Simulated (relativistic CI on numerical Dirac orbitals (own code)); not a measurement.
## Level scheme of Hs XXXII

Calculated at this level of theory: Dirac-Coulomb-Breit CI, KLI orbitals optimised for each configuration, QED by a radiative potential, unscaled Slater integrals (own radial code, finite nucleus).

CI space (outside the closed core [Kr] 4d10): 4f14.5s2.5p6.5d9, 4f14.5s2.5p6.5d8.5f, 4f14.5s2.5p5.5d10, 4f14.5s2.5p6.5d8.6s, 4f14.5s2.5p6.5d8.5g, 4f14.5s2.5p5.5d9.5f, 4f14.5s.5p6.5d10, 4f14.5s2.5p6.5d8.6p, 4f14.5s2.5p6.5d7.5f.6s, 4f14.5s2.5p5.5d9.5g, 4f14.5s.5p6.5d9.5f, 4f14.5s2.5p6.5d7.6s.6p, 4f14.5s2.5p6.5d8.6d, 4f14.5s2.5p6.5d7.5f.5g, 4f14.5s2.5p5.5d9.6s, 4f14.5s2.5p6.5d8.6f, 4f14.5s2.5p6.5d8.7s, 4f14.5s2.5p6.5d8.7p, 4f13.5s2.5p6.5d10, 4f14.5p6.5d10.5f, 4f14.5p6.5d10.6p, 4f14.5s2.5p6.5d7.6s2, 4f14.5s2.5p6.5d6.5f.6s2, 4f14.5s2.5p6.5d6.5g.6s2, 4f14.5s2.5p5.5d7.5f.6s2, 4f14.5p6.5d10.6s, 4f14.5p5.5d10.5f.6s. Double excitations out of closed p, d and f shells are left out; levels of such configurations are missing from the list, as are those of other unlisted configurations, and high levels can miss mixing partners.

The lowest level is 4f14.5s2.5p6.5d9 2D_5/2, with 100 % of that term; Hund's rules for 4f14.5s2.5p6.5d9 give 2D with J = 5/2, in agreement.

| No. | Configuration | Term | J | E (cm⁻¹) | % | Next component (%) | Landé g |
| --- | --- | --- | --- | --- | --- | --- | --- |
| 1 | 4f14.5s2.5p6.5d9 | 2D | 5/2 | 0 | 100 |  | 1.197 |
| 2 | 4f14.5s2.5p6.5d9 | 2D | 3/2 | 237998 | 100 |  | 0.796 |
| 3 | 4f14.5s2.5p5.5d10 | 2P° | 3/2 | 1441233 | 36 | 22 4f14.5s2.5p6.5d8.5f 4P° | 1.443 |
| 4 | 5d8(3F).5f | 4D° | 5/2 | 1449307 | 27 | 27 4F° | 1.152 |
| 5 | 5d8(3F).5f | 4F° | 7/2 | 1459958 | 44 | 17 4D° | 1.178 |
| 6 | 5d8(3F).5f | 2I° | 13/2 | 1477193 | 42 | 34 4I° | 1.073 |
| 7 | 4f14.5s2.5p5.5d10 | 2P° | 3/2 | 1479252 | 35 | 18 4f14.5s2.5p6.5d8.5f 4D° | 1.276 |
| 8 | 5d8(3F).5f | 4G° | 9/2 | 1479764 | 36 | 22 4F° | 1.132 |
| 9 | 5d8(1D).5f | 2F° | 5/2 | 1480204 | 38 | 19 4D° | 1.109 |
| 10 | 5d8(3F).5f | 4H° | 11/2 | 1488423 | 39 | 25 2H° | 1.110 |
| 11 | 5d8(1D).5f | 2G° | 7/2 | 1499938 | 32 | 23 4F° | 1.096 |
| 12 | 5d8(1D).5f | 2D° | 3/2 | 1502143 | 49 | 20 4D° | 0.919 |
| 13 | 5d8(1D).5f | 2H° | 9/2 | 1514651 | 38 | 23 2G° | 1.032 |
| 14 | 5d8(3P).5f | 4D° | 1/2 | 1517819 | 43 | 43 2P° | 0.548 |
| 15 | 5d8(3F).5f | 4I° | 15/2 | 1519962 | 84 | 16 2K° | 1.176 |
| 16 | 5d8(3F).5f | 2P° | 1/2 | 1522499 | 52 | 19 2S° | 1.161 |
| 17 | 5d8(3F).5f | 2G° | 9/2 | 1525489 | 54 | 27 4F° | 1.143 |
| 18 | 5d8(3F).5f | 4H° | 13/2 | 1531785 | 68 | 28 2I° | 1.177 |
| 19 | 5d8(3F).5f | 2F° | 7/2 | 1543905 | 47 | 23 2G° | 1.120 |
| 20 | 5d8(1D).5f | 2H° | 11/2 | 1548500 | 47 | 43 4G° | 1.153 |
| 21 | 5d8(1S).5f | 2F° | 5/2 | 1554726 | 44 | 18 4G° | 0.977 |
| 22 | 5d8(1D).5f | 2G° | 9/2 | 1569298 | 45 | 36 4F° | 1.150 |
| 23 | 5d8(3F).5f | 4G° | 11/2 | 1582052 | 49 | 40 2H° | 1.162 |
| 24 | 5d8(1D).5f | 2D° | 5/2 | 1586969 | 40 | 31 2F° | 1.042 |
| 25 | 5d8(1D).5f | 2P° | 3/2 | 1591818 | 41 | 27 2D° | 1.194 |
| 26 | 5d8(3F).5f | 4S° | 3/2 | 1600079 | 28 | 28 2D° | 1.321 |
| 27 | 5d8(3F).5f | 4G° | 7/2 | 1617773 | 30 | 24 2G° | 1.072 |
| 28 | 5d8(3F).5f | 4F° | 5/2 | 1619841 | 24 | 24 2F° | 1.120 |
| 29 | 5d8(1S).5f | 2F° | 7/2 | 1624336 | 47 | 25 4D° | 1.154 |
| 30 | 5d8(3P).5f | 4F° | 3/2 | 1674822 | 77 | 14 2D° | 0.532 |
| 31 | 5d8(3F).6s | 4F | 9/2 | 1689868 | 86 | 14 2G | 1.299 |
| 32 | 5d8(3F).5f | 4D° | 1/2 | 1690460 | 46 | 29 4P° | 1.172 |
| 33 | 5d8(3P).5f | 4F° | 5/2 | 1694422 | 37 | 29 4G° | 0.886 |
| 34 | 5d8(3F).5f | 4D° | 3/2 | 1705396 | 36 | 29 2P° | 1.073 |
| 35 | 5d8(3F).5f | 4I° | 11/2 | 1706291 | 62 | 23 2I° | 0.972 |
| 36 | 5d8(3F).6s | 2F | 7/2 | 1707470 | 59 | 25 4F | 1.123 |
| 37 | 5d8(3F).5f | 4H° | 9/2 | 1708384 | 46 | 32 2G° | 1.014 |
| 38 | 5d8(3F).5f | 4H° | 7/2 | 1711747 | 34 | 24 4G° | 0.920 |
| 39 | 5d8(1D).6s | 2D | 5/2 | 1715953 | 47 | 45 4P | 1.357 |
| 40 | 5d8(1G).5f | 2K° | 13/2 | 1722811 | 78 | 11 2I° | 0.964 |
| 41 | 5d8(1D).6s | 2D | 3/2 | 1724567 | 50 | 32 2P | 1.003 |
| 42 | 5d8(3P).5f | 2G° | 9/2 | 1728888 | 33 | 22 2H° | 1.000 |
| 43 | 5d8(1G).5f | 2D° | 5/2 | 1730722 | 40 | 25 4F° | 1.063 |
| 44 | 5d8(3P).5f | 4D° | 1/2 | 1734335 | 58 | 29 4P° | 0.880 |
| 45 | 5d8(1G).5f | 2F° | 7/2 | 1740984 | 47 | 24 2G° | 1.088 |

Energies count from the lowest computed level; ° marks odd parity. Percentages are summed over parent terms; the parents shown are those of the largest component, closed shells are left out there.

The mean weight of the leading LS term, summed over parents, in these 45 levels is 49 %, and that of the leading jj configuration (from the same eigenvectors) 89 %, so jj coupling describes them better and the LS labels are nominal.

At this charge energies of transitions that change n are usually good to better than 1 %, and those within a shell (Δn = 0) to a few per cent.

LS names give the leading component of a level, which can be under half, so a name can repeat, a term be missing and a line seem to break the LS rules.

Timing: the calculation behind this needed 5.9 s (wall time) on one thread of AMD EPYC 9R45 (Zen 5). The host was shared with other jobs, which can slow a run.
